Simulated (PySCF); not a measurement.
Cartesian coordinates (Å):
SMILES: [H]/[C]=C/C#N
```xyz
6

C     -1.1281    -0.4901    -0.1750
C     -0.0892     0.2812     0.0588
C      1.2557    -0.1783     0.0323
N      2.3623    -0.5142     0.0200
H     -2.2004    -0.3791    -0.2115
H     -0.2220     1.3420     0.2908
```
Charge 0, spin multiplicity 2.

Estimate the highest occupied spin orbital, total energy and dipole moment that PySCF with r2SCAN-D4/def2-TZVP returns for this input.


```yaml
highest_occupied_spin_orbital: -7.28 eV
total_energy: -170.1087 Ha
dipole_moment: 4.28 D
```
